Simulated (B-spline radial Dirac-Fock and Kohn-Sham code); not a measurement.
Fm⁵⁺: scattering cross sections and density moments

System: fermium as Fm⁵⁺, configuration [Rn] 5f9.

Level of theory: configuration-average Dirac-Fock orbitals; a radial finite-basis atomic code.

```
Sum of ⟨r⟩                          : 44.93 bohr
Sum of ⟨r²⟩                         : 41.40 bohr²
Sum of ⟨1/r⟩                        : 917.95 per bohr
Langevin diamagnetic susceptibility : -32.8 × 10⁻⁶ cm³/mol
Lamb shielding (α²/3)Σ⟨1/r⟩         : 16290 ppm
```

Coherent scattering is the Thomson cross section weighted by f₀², without anomalous dispersion; incoherent scattering is Klein-Nishina weighted by S. The Lamb formula is the non-relativistic shielding expression. Electron correlation is left out.

```
hν (keV)  coherent (b)  incoherent (b)  incoherent per electron (b)
       1          5882          0.6465                      0.00680
       2          5553           2.227                       0.0234
  8.0478          3079           12.59                        0.133
      20          1297           24.76                        0.261
      50         375.8           35.34                        0.372
     100         124.6           37.95                        0.399
     200         37.90           34.97                        0.368
    1000         1.912           19.78                        0.208
```

Incoherent scattering overtakes coherent scattering between 200 and 1000 keV.

Values without a named source are computed, but for edge energies of neutral atoms, which are taken from tables.
